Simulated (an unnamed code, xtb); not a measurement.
PBE against B3LYP (VWN5) for C6H17N2Si, multiplicity 2. Each level is taken at its own relaxed geometries (xtb for GFN2-xTB; the unnamed code for the rest; where no basis is named, def2-SVP; DFT functionals carry a dispersion term only where D3 is named).

The structure compared is the lowest at B3LYP (VWN5) among those that both levels reach and that pass the checks made (modes over 15 cm⁻¹, clear bonding, no singlet with degenerate open orbitals and, where defined, T1 under 0.022 for singlets or 0.03 for open shells and <S²> within 0.1 of the pure value). Its geometry at B3LYP (VWN5):

```xyz
26

C     -1.0061     1.6325     1.3496
Si    -0.5978     0.2628     0.1577
C     -2.2074    -0.3951    -0.5807
N      0.2346    -1.0790     0.9318
C     -0.3954    -2.3128     1.3538
C      1.5419    -0.8745     1.5286
N      0.5212     0.9107    -1.0257
C      0.5695     2.3071    -1.4082
C      1.2142     0.0380    -1.9538
H     -2.0016     1.7389     1.7992
H     -0.2511     2.2984     1.7867
H     -2.9273    -0.7254     0.1868
H     -2.0326    -1.2375    -1.2703
H     -2.6895     0.4117    -1.1580
H      0.2340    -3.1889     1.0968
H     -1.3684    -2.4540     0.8625
H     -0.5650    -2.3543     2.4511
H      1.9922     0.0586     1.1575
H      2.2325    -1.7027     1.2713
H      1.5014    -0.8196     2.6370
H      0.0369     2.9330    -0.6762
H      0.1088     2.4940    -2.4022
H      1.6148     2.6732    -1.4676
H      2.2840     0.3150    -2.0447
H      0.7849     0.0751    -2.9782
H      1.1715    -1.0051    -1.6050
```
Charge 0, spin multiplicity 2.

```csv
quantity,GFN2-xTB,PBE,B3LYP (VWN5),PBE − B3LYP (VWN5)
mean C–H bond (Å),1.090,1.113,1.105,+0.008
mean C–Si bond (Å),1.877,1.874,1.875,-0.001
mean N–C bond (Å),1.438,1.449,1.450,-0.001
mean N–Si bond (Å),1.742,1.767,1.756,+0.012
highest mode (cm⁻¹),3122,3151,3201,-50
harmonic zero-point energy (kcal/mol),139.31,137.17,140.78,-3.61
```

The ab initio and DFT runs are unrestricted. B3LYP (VWN5) started from a stationary point reached with GFN2-xTB; PBE started from a stationary point reached with GFN2-xTB. Only some starts were tried; other isomers or loose complexes may lie lower. Modes are matched by rank, not by symmetry. 

B3LYP (VWN5) is itself an approximate functional, so these are differences between two approximations. Differences are taken before rounding.
Like structures have the same bonds, angles within 12° and torsions within 30°; open shells and d-metal species must also agree within 0.045 Å and 12 % in the top mode, and such a diatomic may not be both longer by over 0.015 Å and stiffer by over 3 % at one level, to screen out the grossest mismatches of electronic state.
GFN2-xTB: This xTB method has no spin polarisation; the multiplicity only sets the occupations.
Bonds are judged by distance (1.2 times the sum of covalent radii, 1.32 for bridging hydrogen, 1.5 where pieces are held stiffly; atoms across a flat four-ring of two O, N, S or halogen bridges, and doubly bridged s-block atoms, are not joined).
